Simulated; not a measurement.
Polarisability of the radium ion Ra+, [Rn] 7s1, at imaginary frequency. Method: scalar-relativistic Kohn-Sham, LDA (Slater exchange, Perdew-Wang correlation), spin-polarised, spherical densities, finite nucleus; open shells are filled with parallel spins first (spin-orbit coupling, left out, can overturn this in heavy ions); Fermi nuclear charge, rms radius 5.7211 fm; computed with a radial shooting solver on a logarithmic mesh with Libxc functionals. Response by self-consistent Sternheimer equations with the Hartree and adiabatic LDA kernel, the relativistic mass of each level held fixed and spin-orbit coupling left out.

w (hartree),alpha1(iw) (bohr^3),alpha2(iw) (bohr^5)
0.00266,94.67,2668
0.0143,93.57,2547
0.0360,87.90,2064
0.0697,73.97,1381
0.118,54.32,879.7
0.186,36.69,572.3
0.280,24.69,370.6
0.413,17.08,233.7
0.605,11.83,142.8
0.892,7.819,83.42
1.35,4.763,45.18
2.12,2.634,21.73
3.59,1.273,8.764
6.94,0.4729,2.668
17.5,0.1086,0.4642

Static values: alpha1 = 94.72 bohr^3 (14.04 angstrom^3; uncoupled 127.6), alpha2 = 2672 bohr^5, alpha3 = 29880 bohr^7. C6 = 1057, C8 = 103300, triple-dipole C9 = 67270 atomic units. One-pole (London) frequency 4 C6 / (3 alpha1^2) = 0.157 hartree, against 0.301 for minus the highest occupied eigenvalue.

The run behind this took 4.2 s of wall time on one thread (processor not recorded).
